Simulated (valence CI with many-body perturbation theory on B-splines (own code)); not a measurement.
# Forbidden lines of Ac38+

Computed by valence CI with perturbative core correlation (CI+MBPT): five valence electrons over a frozen Dirac-Fock core [Kr] 4d10, a basis of 7 s, 7 p, 7 d, 7 f, 4 g, 2 h functions for each j, with the one-electron correlation potential Σ1, the two-electron term Σ2, the three-electron term Σ3, Breit, model QED; selected CI, second order for the rest, scaled by the run's own slope (own B-spline code, finite nucleus).

The last digits are not significant, and no measured levels were compared; by estimate large intervals hold to a few tenths of a per cent, small ones and those within an open d or f shell to about a per cent. Among the levels kept, up to 950 cm⁻¹ of a level comes from second order outside the variational space, and about a tenth of that is noise between levels of different J, which matters for small intervals. Only levels of the ground parity were solved; by the run's estimate the other parity begins above the list, which can be wrong where configurations are misplaced.

Lines 51 to 100 of 120 in falling wavelength, among levels below 74.713 eV, chosen from the decays that carry over 1 % of a level's rate. Wavelengths and rates use the calculated energies. Electric multipoles are in the length gauge, E1 and E2 with the static RPA response of the core. S is in atomic units (e²a₀⁴ for E2 and M2, e²a₀⁶ for E3), for M1 in squared Bohr magnetons. Weak lines are less certain than strong ones. Lines between different terms over intervals too small for the method are left out, as are lines whose strength nearly cancels. Where a level lies close to another of its J and parity, the split of strength between their lines is uncertain.

Levels are named by their leading jj configuration (3d3/2^4 stands for four electrons in 3d with j = 3/2), which in mixed levels can hold well under half, so a name can repeat and another be missing. Letters in brackets count levels of one name in rising energy.

| λ vac (Å) | Upper | Lower | Type | A (s⁻¹) | S (a.u.) |
| --- | --- | --- | --- | --- | --- |
| 1620 | (4f5/2^3 4f7/2^2) J=13/2 [c] | (4f5/2^4 4f7/2) J=11/2 [b] | M1 | 1.67e+02 | 3.70e-01 |
| 1619 | (4f5/2^3 4f7/2^2) J=13/2 [a] | (4f5/2^4 4f7/2) J=11/2 [a] | M1 | 3.53e+03 | 7.78e+00 |
| 1597 | (4f5/2^3 4f7/2^2) J=15/2 [a] | (4f5/2^4 4f7/2) J=15/2 | M1 | 8.38e+03 | 2.03e+01 |
| 1557 | (4f5/2^3 4f7/2^2) J=3/2 [b] | (4f5/2^3 4f7/2^2) J=5/2 [a] | M1 | 2.53e+03 | 1.42e+00 |
| 1535 | (4f5/2^3 4f7/2^2) J=9/2 [b] | (4f5/2^4 4f7/2) J=9/2 [b] | M1 | 4.13e+03 | 5.54e+00 |
| 1533 | (4f5/2^3 4f7/2^2) J=9/2 [a] | (4f5/2^4 4f7/2) J=9/2 [a] | M1 | 3.15e+03 | 4.21e+00 |
| 1468 | (4f5/2^3 4f7/2^2) J=5/2 [a] | (4f5/2^4 4f7/2) J=3/2 [a] | M1 | 5.41e+03 | 3.81e+00 |
| 1456 | (4f5/2^3 4f7/2^2) J=7/2 [a] | (4f5/2^4 4f7/2) J=7/2 [b] | M1 | 4.48e+03 | 4.10e+00 |
| 1450 | (4f5/2^3 4f7/2^2) J=5/2 [d] | (4f5/2^3 4f7/2^2) J=5/2 [a] | M1 | 6.12e+02 | 4.15e-01 |
| 1407 | (4f5/2^4 4f7/2) J=9/2 [b] | (4f5/2^4 4f7/2) J=7/2 [a] | M1 | 1.21e+03 | 1.25e+00 |
| 1378 | (4f5/2^4 4f7/2) J=5/2 | (4f5/2^5) J=5/2 | M1 | 9.88e+03 | 5.76e+00 |
| 1360 | (4f5/2^3 4f7/2^2) J=11/2 [a] | (4f5/2^4 4f7/2) J=9/2 [a] | M1 | 7.66e+03 | 8.57e+00 |
| 1355 | (4f5/2^3 4f7/2^2) J=11/2 [b] | (4f5/2^4 4f7/2) J=9/2 [b] | M1 | 1.80e+03 | 1.99e+00 |
| 1287 | (4f5/2^3 4f7/2^2) J=3/2 [a] | (4f5/2^4 4f7/2) J=1/2 | M1 | 1.15e+04 | 3.63e+00 |
| 1280 | (4f5/2^4 4f7/2) J=3/2 [a] | (4f5/2^5) J=5/2 | M1 | 5.69e+03 | 1.77e+00 |
| 1262 | (4f5/2^3 4f7/2^2) J=17/2 [a] | (4f5/2^4 4f7/2) J=15/2 | M1 | 8.77e+03 | 1.18e+01 |
| 1226 | (4f5/2^3 4f7/2^2) J=5/2 [b] | (4f5/2^4 4f7/2) J=3/2 [a] | M1 | 3.15e+03 | 1.29e+00 |
| 1197 | (4f5/2^3 4f7/2^2) J=7/2 [c] | (4f5/2^4 4f7/2) J=9/2 [b] | M1 | 2.76e+03 | 1.41e+00 |
| 1195 | (4f5/2^4 4f7/2) J=3/2 [b] | (4f5/2^4 4f7/2) J=1/2 | M1 | 3.59e+02 | 9.10e-02 |
| 1182 | (4f5/2^3 4f7/2^2) J=9/2 [b] | (4f5/2^4 4f7/2) J=7/2 [b] | M1 | 5.47e+03 | 3.35e+00 |
| 1173 | (4f5/2^3 4f7/2^2) J=15/2 [b] | (4f5/2^4 4f7/2) J=13/2 | M1 | 5.42e+03 | 5.20e+00 |
| 1170 | (4f5/2^3 4f7/2^2) J=5/2 [a] | (4f5/2^4 4f7/2) J=7/2 [a] | M1 | 3.71e+03 | 1.32e+00 |
| 1150 | (4f5/2^3 4f7/2^2) J=3/2 [a] | (4f5/2^4 4f7/2) J=3/2 [a] | M1 | 4.65e+03 | 1.05e+00 |
| 1149 | (4f5/2^3 4f7/2^2) J=9/2 [c] | (4f5/2^4 4f7/2) J=7/2 [b] | M1 | 3.71e+03 | 2.09e+00 |
| 1147 | (4f5/2^3 4f7/2^2) J=5/2 [b] | (4f5/2^4 4f7/2) J=5/2 | M1 | 1.78e+04 | 5.97e+00 |
| 1144 | (4f5/2^4 4f7/2) J=1/2 | (4f5/2^5) J=5/2 | E2 | 6.16e-01 | 2.15e-03 |
| 1144 | (4f5/2^3 4f7/2^2) J=7/2 [a] | (4f5/2^4 4f7/2) J=9/2 [a] | M1 | 9.43e+02 | 4.19e-01 |
| 1130 | (4f5/2^3 4f7/2^2) J=1/2 [a] | (4f5/2^4 4f7/2) J=1/2 | M1 | 3.32e+03 | 3.55e-01 |
| 1121 | (4f5/2^3 4f7/2^2) J=9/2 [b] | (4f5/2^4 4f7/2) J=11/2 [a] | M1 | 4.70e+02 | 2.46e-01 |
| 1100 | (4f5/2^3 4f7/2^2) J=5/2 [c] | (4f5/2^4 4f7/2) J=7/2 [b] | M1 | 5.01e+03 | 1.49e+00 |
| 1091 | (4f5/2^3 4f7/2^2) J=9/2 [c] | (4f5/2^4 4f7/2) J=11/2 [a] | M1 | 1.34e+03 | 6.48e-01 |
| 1088 | (4f5/2^3 4f7/2^2) J=11/2 [b] | (4f5/2^4 4f7/2) J=13/2 | M1 | 7.46e+02 | 4.27e-01 |
| 1080 | (4f5/2^3 4f7/2^2) J=3/2 [a] | (4f5/2^4 4f7/2) J=5/2 | M1 | 7.86e+02 | 1.47e-01 |
| 1076 | (4f5/2^4 4f7/2) J=3/2 [b] | (4f5/2^4 4f7/2) J=3/2 [a] | M1 | 3.07e+03 | 5.67e-01 |
| 1062 | (4f5/2^3 4f7/2^2) J=7/2 [b] | (4f5/2^4 4f7/2) J=9/2 [a] | M1 | 8.36e+03 | 2.97e+00 |
| 1047 | (4f5/2^3 4f7/2^2) J=13/2 [b] | (4f5/2^4 4f7/2) J=13/2 | M1 | 7.43e+01 | 4.42e-02 |
| 1023 | (4f5/2^3 4f7/2^2) J=1/2 [a] | (4f5/2^4 4f7/2) J=3/2 [a] | M1 | 1.66e+04 | 1.32e+00 |
| 1021 | (4f5/2^3 4f7/2^2) J=11/2 [b] | (4f5/2^4 4f7/2) J=11/2 [a] | M1 | 1.38e+03 | 6.54e-01 |
| 1020 | (4f5/2^3 4f7/2^2) J=9/2 [a] | (4f5/2^4 4f7/2) J=7/2 [a] | M1 | 2.06e+04 | 8.11e+00 |
| 1015 | (4f5/2^4 4f7/2) J=3/2 [b] | (4f5/2^4 4f7/2) J=5/2 | M1 | 7.34e+02 | 1.14e-01 |
| 1011 | (4f5/2^3 4f7/2^2) J=5/2 [b] | (4f5/2^4 4f7/2) J=7/2 [a] | M1 | 6.80e+03 | 1.56e+00 |
| 1006 | (4f5/2^3 4f7/2^2) J=13/2 [c] | (4f5/2^4 4f7/2) J=13/2 | M1 | 1.19e+03 | 6.28e-01 |
| 985.1 | (4f5/2^3 4f7/2^2) J=13/2 [b] | (4f5/2^4 4f7/2) J=11/2 [a] | M1 | 2.80e+03 | 1.39e+00 |
| 972.5 | (4f5/2^3 4f7/2^2) J=5/2 [d] | (4f5/2^4 4f7/2) J=7/2 [b] | M1 | 1.32e+03 | 2.69e-01 |
| 948.5 | (4f5/2^3 4f7/2^2) J=13/2 [c] | (4f5/2^4 4f7/2) J=11/2 [a] | M1 | 5.99e+02 | 2.65e-01 |
| 945.5 | (4f5/2^3 4f7/2^2) J=9/2 [c] | (4f5/2^4 4f7/2) J=9/2 [a] | M1 | 6.33e+02 | 1.98e-01 |
| 925.5 | (4f5/2^3 4f7/2^2) J=13/2 [b] | (4f5/2^4 4f7/2) J=15/2 | M1 | 9.03e+02 | 3.72e-01 |
| 925.1 | (4f5/2^3 4f7/2^2) J=17/2 [b] | (4f5/2^4 4f7/2) J=15/2 | M1 | 4.92e+00 | 2.60e-03 |
| 921.4 | (4f5/2^3 4f7/2^2) J=7/2 [a] | (4f5/2^4 4f7/2) J=5/2 | M1 | 8.01e+03 | 1.86e+00 |
| 893.1 | (4f5/2^3 4f7/2^2) J=13/2 [c] | (4f5/2^4 4f7/2) J=15/2 | M1 | 5.37e+03 | 1.99e+00 |

Run time: the run behind this needed 5.4 min of wall time on one thread of Intel Xeon at 2.3 GHz. The host was shared, so the time is rough.
